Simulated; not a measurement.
Cost and result for the atomization energy of `FCB(Cl)O[SiH3]` (11 atoms, 10 bonds).

| atom | x (Å) | y (Å) | z (Å) |
| --- | --- | --- | --- |
| F1 | -2.6054 | 0.2247 | 0.4028 |
| C2 | -1.5639 | 0.4071 | 1.2930 |
| B3 | -0.1536 | 0.1730 | 0.6388 |
| Cl4 | 1.2577 | 0.3852 | 1.7028 |
| O5 | 0.0016 | -0.1662 | -0.6401 |
| Si6 | 1.3286 | -0.4757 | -1.5985 |
| H7 | -1.6269 | 1.4236 | 1.7020 |
| H8 | -1.7048 | -0.2752 | 2.1411 |
| H9 | 0.7944 | -0.8049 | -2.9376 |
| H10 | 2.1869 | 0.7306 | -1.6616 |
| H11 | 2.0855 | -1.6221 | -1.0428 |

Charge 0, multiplicity 1. The structure was optimised at the PBE0-D4/def2-TZVP level. It is one conformer, not always the lowest. Program: an electronic-structure code. All runs use 4 threads of an Arm Neoverse V2 on a shared host. Times are those of one run each, without the atoms' runs, and a repeat can differ threefold. Electronic energies, without spin–orbit coupling; frozen cores. CCSD(T)/CBS adds CCSD(T) − MP2 in def2-TZVPP to the MP2 limit, and its time is that of the two runs behind it. T1 = 0.012. B3LYP takes the VWN-RPA correlation (the form of Gaussian; ORCA's B3LYP/G).

CCSD(T)/CBS is a level of theory with its own doubt, some kJ/mol a heavy atom from the limit and from the frozen cores, so smaller differences don't rank the functionals.

| level | functions | wall time | atomization (kJ/mol) | difference from CCSD(T)/CBS | per bond |
| --- | --- | --- | --- | --- | --- |
| PBE-D4/def2-TZVPP (with forces) | 278 | 2.5 s | 4209.4 | 67.0 | 6.7 |
| PBE0-D4/def2-TZVPP | 278 | 3.2 s | 4138.3 | -4.1 | -0.4 |
| r2SCAN-D4/def2-TZVPP (with forces) | 278 | 4.9 s | 4168.6 | 26.2 | 2.6 |
| B3LYP-D4/def2-TZVPP (with forces) | 278 | 4.9 s | 4136.0 | -6.4 | -0.6 |
| B2PLYP/def2-TZVPP | 278 | 6 s | 4101.2 | -41.2 | -4.1 |
| ωB97X-V/def2-TZVPP | 278 | 8 s | 4161.6 | 19.2 | 1.9 |
| ωB97M-V/def2-TZVPP (with forces) | 278 | 12 s | 4164.7 | 22.3 | 2.2 |
| MP2/def2-QZVPP | 518 | 22 s | 4200.4 | 58.0 | 5.8 |
| CCSD(T)/def2-TZVPP | 278 | 3.9 min | 4035.3 | -107.1 | -10.7 |
| CCSD(T)/CBS(def2) | – | 4.3 min | 4142.4 | 0.0 | 0.0 |

The D4 term adds +39.7 kJ/mol with B3LYP and +21.0 kJ/mol with PBE0; it sums over pairs of atoms, weighted by their polarisabilities, and B3LYP, whose exchange is more repulsive, gets the larger term. From PBE to PBE0 (25 % exact exchange), in def2-TZVPP and without D4, the atomization energy moves by −67.4 kJ/mol: exact exchange takes away binding that semilocal exchange gives to molecules. In def2-TZVPP, CCSD(T) changes the Hartree–Fock value by +926.9 kJ/mol (the triples alone add +59.4 kJ/mol) and MP2 changes it by +1028.2 kJ/mol; breaking electron pairs costs correlation energy, which Hartree–Fock lacks.
